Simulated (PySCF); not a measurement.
These are B3LYP-D3(BJ)/def2-TZVP // PBE0-D3(BJ)/def2-SVP run with PySCF values and carry that method's errors. Isolated molecules, 0 K electronic values unless said otherwise. One relaxed conformer stands for a flexible species; it need not be the lowest. B3LYP has the VWN-RPA correlation part, as in Gaussian. Delta-SCF ions had no search for a lower state. 

Reference species: [Ga(CH3)3(H2S)] (neutral, multiplicity 1).

```yaml
HOMO–LUMO gap: 6.28 eV
vertical ionisation energy (Delta-SCF): 8.89 eV
```

Changed species: [Ga(CH3)3(N(CH3)3)] (adduct with N(CH3)3; the reference has adduct with H2S).

### Question
What does the change do to the HOMO–LUMO gap and vertical ionisation energy (Delta-SCF)?

### Answer
the HOMO–LUMO gap rises by 0.57 eV, to 6.85 eV; the vertical ionisation energy (Delta-SCF) falls by 0.38 eV, to 8.51 eV.
